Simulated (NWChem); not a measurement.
All runs are NWChem calculations. System: CH3NO2Si, charge 0, spin multiplicity 1, at a geometry optimised with B3LYP/def2-SVP. The structure started from a generated list of species. Level: LDA (SVWN5)/def2-TZVP.

Output (cleaned and shortened):

```
             Northwest Computational Chemistry Package (NWChem) 7.3.0
             --------------------------------------------------------

                                NWChem Input Module
                                -------------------

 Scaling coordinates for geometry "geometry" by  1.889725989
 (inverse scale =  0.529177249)

                             Geometry "geometry" -> ""
                             -------------------------

 Output coordinates in angstroms (scale by  1.889725989 to convert to a.u.)

  No.       Tag          Charge          X              Y              Z
 ---- ---------------- ---------- -------------- -------------- --------------
    1 O                    8.0000     1.90152700    -0.01542900     0.18336800
    2 Si                  14.0000     0.31415300     0.30735900     0.44213100
    3 N                    7.0000    -0.74323300     0.83802000    -0.89035800
    4 C                    6.0000    -1.36242800    -0.26310400    -0.65243900
    5 O                    8.0000    -0.79435100    -1.05438400     0.31657300
    6 H                    1.0000     2.17170200    -0.38765800    -0.66570700
    7 H                    1.0000     0.23764400     0.99506000     1.74096300
    8 H                    1.0000    -2.28769900    -0.63944500    -1.11748400

 Effective nuclear repulsion energy (a.u.)     230.3652473822

            Nuclear Dipole moment (a.u.)
            ----------------------------
        X                 Y               Z
 ---------------- ---------------- ----------------
    -0.0000037795    -0.0000094486    -0.0000113384


 Summary of "ao basis" -> "" (spherical)
 ------------------------------------------------------------------------------
       Tag                 Description            Shells   Functions and Types
 ---------------- ------------------------------  ------  ---------------------
 *                         def2-tzvp                  on all atoms

                                 NWChem DFT Module
                                 -----------------

 Summary of "ao basis" -> "ao basis" (spherical)
 ------------------------------------------------------------------------------
       Tag                 Description            Shells   Functions and Types
 ---------------- ------------------------------  ------  ---------------------
 O                         def2-tzvp                11       31   5s3p2d1f
 Si                        def2-tzvp                13       37   5s5p2d1f
[...]
   139      0.155422  5 O  px                82      0.154442  3 N  pz
   140     -0.149288  5 O  py                74     -0.147927  3 N  px

 Vector   23  Occ=2.000000D+00  E=-2.414535D-01
              MO Center= -8.0D-01,  4.7D-01, -6.4D-01, r^2= 2.2D+00
   Bfn.  Coefficient  Atom+Function         Bfn.  Coefficient  Atom+Function
  ----- ------------  ---------------      ----- ------------  ---------------
    75      0.245182  3 N  py                76     -0.205477  3 N  pz
    78      0.187428  3 N  py                72      0.175049  3 N  s
   137      0.172822  5 O  py                81      0.170725  3 N  py
    74     -0.163380  3 N  px                79     -0.161629  3 N  pz
   138     -0.157101  5 O  pz               140      0.141678  5 O  py

 Vector   24  Occ=0.000000D+00  E=-6.950729D-02
              MO Center= -7.9D-01, -1.0D-03, -4.9D-01, r^2= 3.0D+00
   Bfn.  Coefficient  Atom+Function         Bfn.  Coefficient  Atom+Function
  ----- ------------  ---------------      ----- ------------  ---------------
   113      0.397248  4 C  pz                49      0.348670  2 Si px
   112      0.268637  4 C  py               104      0.265207  4 C  s
   107      0.264706  4 C  pz               110      0.263174  4 C  pz
   170      0.249421  7 H  s                  5     -0.217126  1 O  s
    82     -0.200435  3 N  pz               105     -0.199140  4 C  px

 Vector   25  Occ=0.000000D+00  E=-2.650779D-02
              MO Center=  4.3D-01,  5.9D-01,  5.5D-01, r^2= 3.5D+00
   Bfn.  Coefficient  Atom+Function         Bfn.  Coefficient  Atom+Function
  ----- ------------  ---------------      ----- ------------  ---------------
    50      0.650681  2 Si py                73     -0.499417  3 N  s
    47      0.349262  2 Si py                51     -0.300681  2 Si pz
    49      0.258476  2 Si px               135      0.249264  5 O  s
   104      0.244200  4 C  s                  5     -0.191779  1 O  s
    13     -0.189890  1 O  py                48     -0.171032  2 Si pz

 Vector   26  Occ=0.000000D+00  E=-1.783260D-02
              MO Center=  1.2D+00, -2.7D-01, -2.4D-01, r^2= 5.0D+00
   Bfn.  Coefficient  Atom+Function         Bfn.  Coefficient  Atom+Function
  ----- ------------  ---------------      ----- ------------  ---------------
   164      0.929914  6 H  s                  5     -0.840626  1 O  s
   104      0.669159  4 C  s                 36      0.416494  2 Si s
   170     -0.402367  7 H  s                 49      0.352385  2 Si px
   135     -0.298636  5 O  s                111      0.236521  4 C  px
    51      0.215702  2 Si pz                73     -0.211911  3 N  s

------------------------------------------------------------
EAF file 0: "./mol.aoints.0" size=524288 bytes
------------------------------------------------------------
               write      read    awrite     aread      wait
               -----      ----    ------     -----      ----
     calls:        1        10         0         0         0
   data(b): 5.24e+05  5.24e+06  0.00e+00  0.00e+00
   time(s): 0.00e+00  0.00e+00  0.00e+00  0.00e+00  0.00e+00
rate(mb/s): 0.00e+00  0.00e+00
------------------------------------------------------------

 center of mass
 --------------
 x =  -0.00288500 y =   0.00069457 z =   0.00056075

 moments of inertia (a.u.)
 ------------------
         218.668094273367         -43.112301348854         -96.098979825978
         -43.112301348854         497.666626653268          25.870471335859
         -96.098979825978          25.870471335859         512.223865887216

     Multipole analysis of the density
     ---------------------------------

     L   x y z        total         alpha         beta         nuclear
     -   - - -        -----         -----         ----         -------
     0   0 0 0      0.000000    -23.000000    -23.000000     46.000000

     1   1 0 0      0.251824      0.125914      0.125914     -0.000004
     1   0 1 0     -0.361408     -0.180699     -0.180699     -0.000009
     1   0 0 1     -0.106552     -0.053271     -0.053271     -0.000011

     2   2 0 0    -24.094727   -119.833575   -119.833575    215.572423
     2   1 1 0      0.194692    -11.447565    -11.447565     23.089823
     2   1 0 1     -1.677329    -26.215216    -26.215216     50.753102
     2   0 2 0    -28.879915    -44.970560    -44.970560     61.061204
     2   0 1 1      3.505678      5.821100      5.821100     -8.136521
     2   0 0 2    -26.204933    -42.802233    -42.802233     59.399533

 Task  times  cpu:       60.1s     wall:       60.1s

 Total times  cpu:       60.1s     wall:       60.1s
```

### Question
Write an NWChem input that would produce this output.

### Answer
This is not unique; one that fits is 
```
start mol
memory heap 200 mb stack 800 mb global 1000 mb
geometry units angstroms nocenter noautoz noautosym
  O      1.901527    -0.015429     0.183368
  Si     0.314153     0.307359     0.442131
  N     -0.743233     0.838020    -0.890358
  C     -1.362428    -0.263104    -0.652439
  O     -0.794351    -1.054384     0.316573
  H      2.171702    -0.387658    -0.665707
  H      0.237644     0.995060     1.740963
  H     -2.287699    -0.639445    -1.117484
end
basis spherical
  * library def2-tzvp
end
dft
  xc slater vwn_5
  semidirect memsize 60000000 filesize 0
  iterations 100
end
task dft energy
```
